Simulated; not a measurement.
The rutherfordium ion Rf7+, configuration [Rn] 5f10 6d1 (not the ground configuration). Method: scalar-relativistic Kohn-Sham, SCAN, spin-polarised, spherical densities, finite nucleus; open shells are filled with parallel spins first (spin-orbit coupling, left out, can overturn this in heavy ions); meta-GGA in the generalised Kohn-Sham scheme; Fermi nuclear charge, rms radius 5.95 fm (estimated from 0.836 A^(1/3) + 0.57 fm); computed with a radial shooting solver on a logarithmic mesh with Libxc functionals.

Radial electron density D(r) = 4 pi r^2 rho(r):

r (bohr),D(r) (e/bohr),spin D(r)
0.0005558,21.88,-0.0000759
0.000647,26.30,-0.0000908
0.0007472,31.18,-0.000107
0.0008699,37.17,-0.000127
0.001005,43.69,-0.000149
0.00116,51.10,-0.000173
0.001351,59.93,-0.000201
0.00156,69.23,-0.000231
0.001816,79.99,-0.000266
0.002097,90.93,-0.000301
0.002442,103.0,-0.000341
0.00282,114.7,-0.000382
0.003256,126.0,-0.000427
0.003791,137.1,-0.000481
0.004378,146.1,-0.000544
0.005097,153.2,-0.000630
0.005886,157.0,-0.000744
0.006798,157.6,-0.000908
0.007914,154.8,-0.00116
0.00914,149.5,-0.00151
0.01064,142.8,-0.00203
0.01229,137.3,-0.00266
0.01419,135.2,-0.00339
0.01652,139.2,-0.00415
0.01908,150.0,-0.00460
0.02221,167.9,-0.00428
0.02565,187.7,-0.00252
0.02986,205.2,0.00183
0.03449,212.7,0.00933
0.03983,208.0,0.0211
0.04637,192.4,0.0396
0.05355,175.9,0.0651
0.06234,168.2,0.105
0.072,176.2,0.167
0.08315,194.4,0.270
0.0968,208.9,0.452
0.1118,203.3,0.717
0.1301,176.3,1.09
0.1503,148.0,1.49
0.175,136.9,1.81
0.2021,146.9,1.84
0.2334,158.7,1.48
0.2717,149.6,0.755
0.3138,118.4,0.109
0.3653,82.03,0.0584
0.4218,62.81,0.938
0.4872,58.92,2.64
0.5672,58.75,4.64
0.655,52.89,5.83
0.7625,41.53,5.85
0.8806,31.23,4.95
1.017,23.57,3.81
1.184,17.31,2.72
1.367,11.97,1.92
1.592,6.984,1.32
1.838,3.502,0.860
2.14,1.360,0.460
2.472,0.4464,0.205
2.854,0.1179,0.0711
3.323,0.02244,0.0169
3.838,0.003520,0.00305
4.468,0.0003458,0.000325

D(r) has 5 maxima, at r = 0.00648, 0.0350, 0.101, 0.241, 0.532 bohr, and minima at 0.0141, 0.0623, 0.174, 0.483 bohr, inside which lie 1.80, 10.68, 30.30, 63.57 electrons.

Run time: the calculation behind this took 0.38 s on one thread (processor not recorded).
